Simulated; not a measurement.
Species: Gd36+. Configuration: [Ar] 3d10 (the NIST ground configuration).

Method: Dirac Kohn-Sham, PW91, spin-unpolarised, spherical densities, point nucleus; computed with a radial shooting solver on a logarithmic mesh with Libxc functionals.

Energy parts (eV):
| part | energy |
|---|---|
| total | -286125.98 |
| kinetic | 313419.67 |
| electron-nucleus | -656136.71 |
| Hartree | 61978.43 |
| exchange-correlation | -5387.37 |

Orbitals (lengths in bohr, moments of r in powers of bohr; r(max) is where P^2 peaks; r(90%) holds 90 % of the orbital's charge):
orbital  occ.  eigenvalue (eV)  r(90%)  <1/r>   r(max)  small-component weight
1s1/2       2        -51575.30  0.0396  71.69  0.01391                5.69e-02
2s1/2       2        -9738.614   0.144  17.14  0.07906                1.26e-02
2p1/2       2        -9330.463   0.127  17.11  0.05971                1.27e-02
2p3/2       4        -8630.426   0.136  15.12  0.06552                1.17e-02
3s1/2       2        -3223.446   0.350  6.369   0.2222                4.15e-03
3p1/2       2        -3048.776   0.342  6.288   0.2091                4.09e-03
3p3/2       4        -2898.609   0.358  5.787   0.2210                3.85e-03
3d3/2       4        -2602.984   0.328  5.666   0.1746                3.72e-03
3d5/2       6        -2569.589   0.333  5.541   0.1779                3.65e-03

The highest occupied level is 3d5/2 at -2569.6 eV. For comparison, the ionisation energy in NIST's Atomic Spectra Database is 2621 eV (theoretical). In exact Kohn-Sham theory the highest level is minus the ionisation energy, but local and semilocal functionals leave it too shallow, through self-interaction and a potential that decays too fast; potentials with the right tail come closer. Summed over all electrons, <r^2> = 1.125 bohr^2, which gives a Langevin (diamagnetic) susceptibility term of -0.891 x 10^-6 cm^3/mol.

Cost: the run behind this took 0.06 s (wall time) on one thread (processor not recorded).
